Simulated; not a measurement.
A run on C$_{2}$H$_{6}$BN (`CN1BC1`) with other settings.

```yaml
crystal:
  periodic: [false, false, false]
  atoms:
    - {symbol: C, position_ang: [-0.449893, 1.246109, 0.410721]}
    - {symbol: N, position_ang: [-0.126916, 0.003990, -0.199673]}
    - {symbol: B, position_ang: [-0.151025, -0.981570, -1.107097]}
    - {symbol: C, position_ang: [0.755221, -1.108469, 0.159762]}
    - {symbol: H, position_ang: [-0.886180, 1.090194, 1.403068]}
    - {symbol: H, position_ang: [0.445646, 1.864815, 0.531475]}
    - {symbol: H, position_ang: [-1.168942, 1.787283, -0.207028]}
    - {symbol: H, position_ang: [-0.618794, -1.339329, -2.134242]}
    - {symbol: H, position_ang: [0.456128, -1.705397, 1.023512]}
    - {symbol: H, position_ang: [1.827855, -0.908825, 0.122502]}
basis:
  gaussian: {orbitals: "6-31++G**"}
hamiltonian: {xc: {name: HF}}
correlation: {active_space: {window: {electrons: 2, orbitals: 1}}}
```

```sh
$ dft run in.yaml --threads 2 --pin off --events-out ev --progress --plain --max-ram 4352MiB
```

Shortened log:

```
Functional definition: HF
1019 factors; integrals over basis functions are off by at most 9.2e-4 eV
mean field evaluation 1: about -4304.4242 eV, gradient 4.0e1 eV
mean field evaluation 2: about -4304.4267 eV, gradient 4.0e1 eV
mean field evaluation 4: about -4308.4340 eV, gradient 4.8e0 eV
mean field evaluation 8: about -4308.4987 eV, gradient 1.9e-4 eV
mean field -4308.49865321 eV, -158.3344051001 hartree, gradient 1.6e-6 eV, S^2 0.000000; 0 other end points of the search recorded, 0 dependent functions left out
reference -4308.49865321 eV, -158.3344051001 hartree; 15, 15 occupied and 97, 97 virtual orbitals, 1019 factors
state -4308.49865321 eV, -158.3344051001 hartree
Total energy: -4308.49865321 eV, -158.3344051001 hartree
```

Hardware: 2 threads of an Arm Neoverse V2 on a shared host. Wall time 1.2 s, peak host memory 0.43 GiB.
